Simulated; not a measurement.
Isolated molecules relaxed with PBE0-D4/def2-TZVP; ΔE leaves out vibrations. CCSD(T)/CBS adds triple-zeta CCSD(T) − MP2 to the extrapolated MP2 energy (def2 sets, frozen cores). DFT in def2-TZVPP. B3LYP here is the variant with VWN-RPA as its local correlation; programs differ in this. For Ga outer-core shells are correlated without core-valence functions, which leaves a few kJ/mol of doubt a bond. Scalar relativity is left out up to krypton. Each species was taken in one conformer, which may not be the lowest.

Consider the formal exchange of groups at a Ga–B bond: `C[BH][GaH2]` + `CCO` → `[GaH3]` + `CBCCO`.

Question: Is it downhill or uphill in electronic energy at CCSD(T)/CBS, and by how much? (Estimate.)

Answer: The calculation gave: Downhill: ΔE = -13.5 kJ/mol.

Question: What do these levels give: PBE-D4, PBE0, B3LYP, BHLYP, MP2/def2-TZVPP, CCSD/def2-TZVPP? (Best estimate.)

Answer: The calculation gave: PBE-D4 -10.9, PBE0 -13.2, B3LYP -12.4, BHLYP -18.2, MP2/def2-TZVPP -20.0, CCSD/def2-TZVPP -16.3 kJ/mol.

Largest T1 diagnostic among the species: 0.013.

From BLYP to BHLYP (50 % exact exchange), in def2-TZVPP and without D4, ΔE moves by −10.6 kJ/mol. At CCSD(T), def2-SVP lies −8.1 kJ/mol from the extrapolated value and def2-TZVPP −2.8 kJ/mol.

Wall-clock times of runs on species here (4 to 14 atoms): PBE0-D4/def2-TZVPP single point (4 runs), 0.75 to 2.5 s each; PBE0-D4/def2-TZVP vibrational analysis (4 runs), 14 s to 3.1 min each. They ran on 2 to 4 threads of AMD EPYC 7R13 or virtual AMD Turin (where recorded). Some hosts were shared with other jobs. The program was a development build.
